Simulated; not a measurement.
`OC[Te][GeH3]` + `C=COC` → `C=COCCO` + `[GeH3][TeH]`  (formal exchange of groups at a C–Te bond)

Gas-phase electronic energies from the program, PBE0-D4/def2-TZVP geometries. CCSD(T)/CBS is the MP2 limit (def2-TZVPP, def2-QZVPP) plus CCSD(T) − MP2 in def2-TZVPP, frozen cores. DFT in def2-TZVPP. B3LYP here is the variant with VWN-RPA as its local correlation; programs differ in this. def2 core potentials past Kr. For Ge, Te outer-core shells are correlated without core-valence functions, which leaves a few kJ/mol of doubt a bond. Scalar relativity is left out up to krypton. One conformer a species, not always the lowest.

(1) Is it downhill or uphill in electronic energy at CCSD(T)/CBS, and by how much? (An estimate is asked.)

(2) What do these levels give: PBE0-D4, B3LYP-D4, ωB97M-V, r2SCAN, MP2/def2-QZVPP, SCS-MP2/def2-QZVPP? (Estimate.)

Largest T1 diagnostic among the species: 0.012.

Answers

(1) The program gave: Downhill: ΔE = -0.17 eV.

(2) Computed: PBE0-D4 -0.18, B3LYP-D4 -0.14, ωB97M-V -0.25, r2SCAN -0.16, MP2/def2-QZVPP -0.13, SCS-MP2/def2-QZVPP -0.16 eV.

From PBE to PBE0 (25 % exact exchange), in def2-TZVPP and without D4, ΔE moves by −0.09 eV. In def2-TZVPP, CCSD(T) changes the Hartree–Fock value by +0.15 eV (the triples alone add +0.05 eV) and MP2 changes it by +0.22 eV. The D4 term adds +0.04 eV with B3LYP and +0.02 eV with PBE0; it sums over pairs of atoms, weighted by their polarisabilities, and B3LYP, whose exchange is more repulsive, gets the larger term.

Wall-clock times of runs on species here (6 to 14 atoms): PBE0-D4/def2-TZVPP single point (4 runs), 1.7 to 3 s each on 2 to 4 threads, plus one NVIDIA H100 GPU for one of the runs; PBE0-D4/def2-TZVP vibrational analysis (2 runs), 58 s to 2.3 min each on 2 threads. They ran on AMD EPYC 7R13 or AMD EPYC 9R45 (where recorded). Some hosts and some GPUs were shared, so the times are rough. The program was a development build.
